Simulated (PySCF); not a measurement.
NMR data sheet: C₆H₇FSi

```
Formula                               : C6H7FSi
SMILES                                : FCC#CC1=CC[SiH2]1
InChI                                 : InChI=1S/C6H7FSi/c7-4-1-2-6-3-5-8-6/h3H,4-5,8H2
Point group of the computed structure : Cs
Degrees of unsaturation               : 4
Carbon signals                        : 6
Proton signals                        : 4
```

Mapped SMILES: `[F:1][CH2:2][C:3]#[C:4][C:5]1=[CH:6][CH2:7][SiH2:8]1` (H(Xn): hydrogen on atom n).

- shieldings: GIAO PBE0/pcSseg-1
- coordinates at the GFN2-xTB level
- program: PySCF
- no relativistic terms, equivalent nuclei averaged, no solvent, a single conformation

Chemical shifts δ = σref − σ; TMS for 1H (31.72 ppm), 13C (186.93 ppm), 29Si (349.16 ppm); 19F (170.95 ppm) vs CFCl3, all at this level.

| carbon | δC, type | δH (multiplicity) | HMBC from (2–3 bonds) | span of the C tensor (ppm) |
| --- | --- | --- | --- | --- |
| C2 | 74.6, CH2 | 5.55 (m) | – | 86 |
| C3 | 96.6, C | – | H(C2) | 187 |
| C4 | 96.2, C | – | H(C6), H(C2), H(Si8) | 252 |
| C5 | 133.9, C | – | H(C6), H(Si8), H(C7) | 190 |
| C6 | 163.1, CH | 7.16 (t) | H(Si8), H(C7) | 233 |
| C7 | 19.2, CH2 | 1.97 (m) | H(C6), H(Si8) | 37 |

Other nuclei:
```json
{"atoms": "H(Si8)", "nucleus": "1H", "environment": "hydrogen on a silicon bonded to 2 C, in a 4-membered ring", "δ (ppm)": "5.09", "σ (ppm)": "26.63"}
{"atoms": "F1", "nucleus": "19F", "environment": "fluorine on an sp3 carbon", "δ (ppm)": "-243.1", "σ (ppm)": "414.1"}
{"atoms": "Si8", "nucleus": "29Si", "environment": "silicon bonded to 2 C, 2 H, in a 4-membered ring", "δ (ppm)": "-33.9", "σ (ppm)": "383.1"}
```

Carbon types of the structure: 3 × C, 1 × CH, 2 × CH2, leaving 2 H on heteroatoms. δC 163.1: alkene CH; the olefinic region. δC 133.9: fully substituted alkene carbon; the olefinic region. δC 96.6, 96.2: alkyne carbon; sp carbons lie upfield of alkene carbons because the cylindrical π system leaves one tensor component strongly shielded. δC 74.6: propargylic sp3 CH2 bonded to F; deshielded by the electronegative neighbour. δH 5.55: hydrogen on a propargylic sp3 CH2 bonded to F; its carbon carries F, an electronegative neighbour.

Splittings by 19F in the carbon and heteronuclear signals aren't shown, as no couplings were computed. Shifts are as computed. Against solution values, carbons near 30 ppm lie about +3 ppm off and those near 130 ppm about +5 ppm. Of 1309 compounds with measured shifts, 239 miss one by over three times the rms of a fit or turn the order of signals round; such compounds aren't used in these exercises. Unscaled 19F shifts against computed CFCl3 carry errors that often reach 10 to 50 ppm. No couplings were computed; multiplicities are counted from neighbouring protons, with m where these are inequivalent, close in shift, in a saturated or five-membered ring or joined by F or P, and br s for small geminal =CH2 splittings.

Run time: the PBE0/pcSseg-1 NMR shielding run behind this (15 atoms in its input) needed 55 s (wall time) on one thread of Arm Neoverse N1, with a peak memory of 0.8 GiB. The host was shared with other jobs, which can slow a run.
